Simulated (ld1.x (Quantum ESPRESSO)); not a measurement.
How hard is this radon (Rn) TM semilocal potential?

ld1.x (Quantum ESPRESSO) 7.5 input, shortened:

```
&input
   title='Rn', zed=86., rel=1, dft='PZ', iswitch=3,
   config='[Xe] 4f14 5d10 6s2 6p6'
 /
 &inputp
   pseudotype=1, tm=.true., lloc=1,
   nlcc=.true., rcore=0.75
 /
3
6S  1  0   2.00   0.00  1.30  1.30  0.0
5D  3  2  10.00   0.00  1.35  1.35  0.0
6P  2  1   6.00   0.00  1.65  1.65  0.0
 &test
   configts(1)='5d10 6s2 6p6'
 /
```

The pseudo-atom Hamiltonian at the reference potential is diagonalised in spherical Bessel functions j_l(qr) that vanish at 20 bohr, with q² up to the cutoff. All-electron valence levels (Ry): 6s -1.6297, 5d -3.4098, 6p -0.5804.

Q: How do the lowest levels (Ry) of each channel move with the cutoff, and are there ghosts?

A:

```tsv
cutoff (Ry)	s #1	s #2	d #1	d #2	p #1	Σ f·Δε (mRy)
8	-1.3035	-0.0285	-0.5068	0.0695	-0.5012	30158.3
15	-1.4008	-0.0351	-1.5205	0.0662	-0.5227	19697.9
21	-1.4210	-0.0364	-2.3767	0.0643	-0.5262	11073.5
35	-1.5627	-0.0490	-3.1910	0.0621	-0.5709	2379.0
45	-1.6129	-0.0586	-3.3590	0.0615	-0.5789	550.6
60	-1.6200	-0.0654	-3.4074	0.0613	-0.5793	50.3
90	-1.6215	-0.0671	-3.4095	0.0612	-0.5798	23.9
110	-1.6237	-0.0678	-3.4098	0.0612	-0.5802	14.1
160	-1.6276	-0.0683	-3.4099	0.0612	-0.5803	4.3
200	-1.6291	-0.0685	-3.4099	0.0612	-0.5803	1.2
300	-1.6296	-0.0686	-3.4099	0.0612	-0.5804	0.2
400	-1.6296	-0.0686	-3.4099	0.0612	-0.5804	0.0
```

Result: no extra level below or beside the all-electron valence levels (s, d, p tested); the semilocal form is local in each channel, so this says nothing of the separable form that plane-wave codes build from it; 10 mRy is reached at 120 Ry and 1 mRy at 230 Ry.

Run time: the run behind this took 2.1 s on one thread (processor not recorded).
